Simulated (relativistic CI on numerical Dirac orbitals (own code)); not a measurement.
**Radial parameters of Db93+**

Computed by Dirac-Coulomb-Breit CI, KLI orbitals optimised for each configuration, model QED (radiative potential, 1s self-energy scaled to tabulated hydrogen-like ionisation energies), unscaled Slater integrals (own radial code, finite nucleus).

Slater integrals F^k, G^k are unscaled and averaged over j, outside the closed core [Ne]; ζ comes from projecting the Hamiltonian with its Breit term on Σ l·s of the shell.

- 3s3p: G^1(3s,3p) = 1.0701e+06, ζ(3p) = 1.1462e+07 cm⁻¹; <r>(3s) = 0.1118, <r^2>(3s) = 0.01445, <r>(3p) = 0.1149, <r^2>(3p) = 0.01548 (bohr units).
- 3p²: F^2(3p,3p) = 820100, ζ(3p) = 1.1464e+07 cm⁻¹; <r>(3p) = 0.1149, <r^2>(3p) = 0.01549 (bohr units).
- 3s3d: G^2(3s,3d) = 733220, ζ(3d) = 1.3335e+06 cm⁻¹; <r>(3s) = 0.1118, <r^2>(3s) = 0.01445, <r>(3d) = 0.1048, <r^2>(3d) = 0.01268 (bohr units).

Averages of the first 10 configurations, taken without configuration mixing, which lowers the lowest level and can move excited configurations by several eV; other configurations of the list can lie among them:

```csv
Configuration,Parity,States,Average energy above the lowest level (eV)
3s²,even,1,4.8
3s3p,odd,12,1695.3
3p²,even,15,3423.7
3s3d,even,20,2971.5
3d²,even,45,5957.3
3p3d,odd,60,4683.4
3p4s,odd,12,9585.0
3s4s,even,4,7865.4
3d4s,even,20,10843.4
3s4p,odd,12,8565.6
```

Time and hardware: the calculation behind this needed 0.44 s on one thread (processor not recorded).
